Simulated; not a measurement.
All-electron atom: Ru in [Ar] 3d10 4s2 4p5 4d7 5s1 5p1 (not the ground configuration). All-electron calculation, scalar-relativistic Kohn-Sham, r2SCAN, spin-polarised, spherical densities, finite nucleus; open shells are filled with parallel spins first (spin-orbit coupling, left out, can overturn this in heavy ions); meta-GGA in the generalised Kohn-Sham scheme; Fermi nuclear charge, rms radius 4.4809 fm. Program: a radial shooting solver on a logarithmic mesh with Libxc functionals.

Unscreened Slater integrals over Kohn-Sham orbitals (hartree). They are taken over the spin-up orbitals.

integral       value
F0(5p,5p)    0.22315
F2(5p,5p)    0.11669
F0(5p,5s)    0.25100
G1(5p,5s)    0.15562
F0(5p,4d)    0.28433
F2(5p,4d)   0.074414
G1(5p,4d)   0.032964
G3(5p,4d)   0.025939
F0(5p,4p)    0.29145
F2(5p,4p)   0.052046
G0(5p,4p)  0.0094856
G2(5p,4p)   0.011959
F0(5s,5s)    0.29518
F0(5s,4d)    0.36117
G2(5s,4d)   0.063611
F0(5s,4p)    0.37568
G1(5s,4p)   0.022878
F0(4d,4d)    0.59467
F2(4d,4d)    0.29409
F4(4d,4d)    0.19126
F0(4d,4p)    0.67847
F2(4d,4p)    0.33010
G1(4d,4p)    0.41168
G3(4d,4p)    0.25096
F0(4p,4p)    0.80572
F2(4p,4p)    0.42422

Derived for the open shells (J is the average intra-shell exchange parameter used in DFT+U). 4p: J = F2/5 = 0.08484 hartree. 4d: Racah B = F2/49 - 5 F4/441 = 0.003833 hartree, C = 35 F4/441 = 0.01518 hartree, C/B = 3.96, F4/F2 = 0.650, J = (F2 + F4)/14 = 0.03467 hartree. 5p: J = F2/5 = 0.02334 hartree.

The run behind this needed 0.3 s of wall time on one thread of Arm Neoverse N1. The host was shared, so the time is rough.
